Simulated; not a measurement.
One geometry of `C[NH2+][Al-]([CH3])([CH3])[F]`, several functionals.

```yaml
crystal:
  periodic: [false, false, false]
  atoms:
    - {symbol: C, position_ang: [0.128978, -1.965648, -0.371307]}
    - {symbol: N, position_ang: [-0.105434, -0.767517, -1.187904]}
    - {symbol: Al, position_ang: [-0.123144, 1.021479, -0.195752]}
    - {symbol: C, position_ang: [1.699477, 1.152389, 0.530373]}
    - {symbol: C, position_ang: [-1.665413, 0.851442, 1.012066]}
    - {symbol: F, position_ang: [-0.403970, 1.928487, -1.591180]}
    - {symbol: H, position_ang: [1.091733, -1.868348, 0.129266]}
    - {symbol: H, position_ang: [0.124366, -2.881672, -0.965432]}
    - {symbol: H, position_ang: [-0.646302, -2.029818, 0.391463]}
    - {symbol: H, position_ang: [-0.995468, -0.833252, -1.673464]}
    - {symbol: H, position_ang: [0.601200, -0.683972, -1.913128]}
    - {symbol: H, position_ang: [1.892436, 0.427255, 1.328992]}
    - {symbol: H, position_ang: [2.474277, 1.014885, -0.232317]}
    - {symbol: H, position_ang: [1.872512, 2.141715, 0.967492]}
    - {symbol: H, position_ang: [-1.876730, 1.805016, 1.507871]}
    - {symbol: H, position_ang: [-1.500899, 0.120804, 1.812051]}
    - {symbol: H, position_ang: [-2.586520, 0.566355, 0.491312]}
basis:
  gaussian: {orbitals: def2-TZVPP}
hamiltonian: {xc: {name: PBE-QIDH}}
```

```sh
$ dft run in.yaml --threads 4 --pin off --events-out ev --progress --plain --max-ram 11315MiB
```

It prints (some lines left out):

```
Functional definition: PBE-QIDH
2038 factors; integrals over basis functions are off by at most 1.0e-3 eV
mean field evaluation 1: about -14067.5058 eV, gradient 6.2e1 eV
mean field evaluation 2: about -14067.6275 eV, gradient 6.2e1 eV
mean field evaluation 4: about -14075.3974 eV, gradient 4.7e0 eV
mean field evaluation 8: about -14075.4519 eV, gradient 2.6e-1 eV
mean field evaluation 16: about -14075.4521 eV, gradient 6.6e-5 eV
mean field -14075.45214023 eV, -517.2633254693 hartree, gradient 3.9e-6 eV, S^2 0.000000; 0 other end points of the search recorded, 0 dependent functions left out
10 core orbitals not correlated: weight in the atoms' cores, before any rotation towards them, 1.000 or more for the frozen orbitals, at most 0.000 for the correlated occupied ones
reference -14075.45215609 eV, -517.2633260521 hartree; 19, 19 occupied and 322, 322 virtual orbitals, 2038 factors
second order -33.50072135 eV of doubles, -0.00000000 eV of singles
Total energy: -14086.61906321 eV, -517.6737023195 hartree
```

Run time 9.5 s (4 threads of an Arm Neoverse V2 on a shared host); peak host memory 1.2 GiB.

Changing it to `hamiltonian: {xc: {name: B2PLYP}}` (abridged; 9 s):

```
Functional definition: B2PLYP
mean field evaluation 16: about -14082.7157 eV, gradient 1.5e-4 eV
mean field -14082.71566456 eV, -517.5302550651 hartree, gradient 6.6e-6 eV, S^2 0.000000
10 core orbitals not correlated: weight in the atoms' cores, before any rotation towards them, 1.000 or more for the frozen orbitals, at most 0.000 for the correlated occupied ones
second order -35.93786166 eV of doubles, -0.00000000 eV of singles
Total energy: -14092.41909907 eV, -517.8868497060 hartree
```

Changing it to `hamiltonian: {xc: {name: wB97M-V}}` and forces (abridged; 18 s):

```
Functional definition: wB97M-V
mean field evaluation 16: about -14097.5241 eV, gradient 3.8e-4 eV
mean field -14097.52413668 eV, -518.0744563778 hartree, gradient 5.7e-5 eV, S^2 0.000000
Total energy: -14097.52419819 eV, -518.0744586385 hartree
Atom 0 force     0.048227    -0.240672     0.170122 eV/Å
Atom 1 force    -0.042115     0.137161    -0.193537 eV/Å
Atom 2 force     0.020610     0.000722     0.143801 eV/Å
Atom 3 force     0.026984     0.006013     0.009286 eV/Å
Atom 4 force    -0.024093     0.001339     0.016562 eV/Å
Atom 5 force    -0.017106     0.051380    -0.086963 eV/Å
Atom 6 force    -0.069585    -0.008130    -0.035470 eV/Å
Atom 7 force     0.000783     0.081659     0.055336 eV/Å
Atom 8 force     0.056243     0.003718    -0.054591 eV/Å
Atom 9 force     0.036416     0.003019     0.013254 eV/Å
Atom 10 force    -0.030691    -0.003360     0.023425 eV/Å
Atom 11 force    -0.004258     0.041252    -0.044972 eV/Å
Atom 12 force    -0.044398     0.004233     0.048527 eV/Å
Atom 13 force    -0.006371    -0.066635    -0.026777 eV/Å
Atom 14 force     0.010053    -0.065172    -0.029268 eV/Å
Atom 15 force    -0.015518     0.040470    -0.043209 eV/Å
Atom 16 force     0.054821     0.013000     0.034473 eV/Å
Dipole moment:     0.067167    -1.106037    -0.223899 e Å
```

With the line `hamiltonian: {xc: {name: B97M-V}}` (abridged; 14 s):

```
Functional definition: B97M-V
mean field evaluation 16: about -14098.7133 eV, gradient 3.2e-4 eV
mean field -14098.71332910 eV, -518.1181583932 hartree, gradient 2.4e-5 eV, S^2 0.000000
Total energy: -14098.71340528 eV, -518.1181611930 hartree
```

The same input with `hamiltonian: {xc: {name: revPBE}, dispersion: d4}` (abridged; 2.8 s):

```
Functional definition: revPBE
mean field evaluation 16: about -14097.2515 eV, gradient 1.4e-4 eV
mean field -14097.25150062 eV, -518.0644371876 hartree, gradient 5.9e-5 eV, S^2 0.000000
Total energy: -14098.24722016 eV, -518.1010292058 hartree
```

With the line `hamiltonian: {xc: {name: r2SCANh}, dispersion: d4}` (abridged; 7.5 s):

```
Functional definition: r2SCANh
mean field evaluation 16: about -14096.2955 eV, gradient 1.0e-4 eV
mean field -14096.29548480 eV, -518.0293042543 hartree, gradient 2.8e-5 eV, S^2 0.000000
Total energy: -14096.39197377 eV, -518.0328501584 hartree
```
